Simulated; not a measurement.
Charge is removed step by step from the 4p down level of neutral astatine, starting from [Ar] 3d10 4s2 4p(up 3, down 3) 4d10 4f14 5s2 5p6 5d10 6s2 6p5. Method: scalar-relativistic Kohn-Sham, BLYP, spin-polarised, spherical densities, point nucleus; open shells are filled with parallel spins first (spin-orbit coupling, left out, can overturn this in heavy ions); computed with a radial shooting solver on a logarithmic mesh with Libxc functionals.

removed (e)  E - E(0) (eV)  eigenvalue (eV)  E minus straight line (eV)
0                    0.000          -757.20                       0.000
0.125               94.730          -761.02                      -1.708
0.25                189.94          -764.87                      -2.937
0.375               285.63          -768.77                      -3.683
0.5                 381.82          -772.69                      -3.939
0.625               478.49          -776.65                      -3.704
0.75                575.66          -780.65                      -2.971
0.875               673.33          -784.67                      -1.738
1                   771.51          -788.73                       0.000

Removing the whole electron costs 771.51 eV by Delta-SCF, against 757.20 eV from minus the eigenvalue at the starting occupation. Slater's transition state (half an electron removed) gives 772.69 eV. Integrating minus the eigenvalue over the occupation (Janak's theorem) gives 772.78 eV. In this scalar-relativistic scheme the density is built from large components alone, so the theorem holds only approximately. The mean slope of the eigenvalue, de/dn, is 31.5 eV per electron.

Timing: 9 timed runs behind this took 0.39 to 0.44 s of wall time each (median 0.42 s), on one thread (processor not recorded).
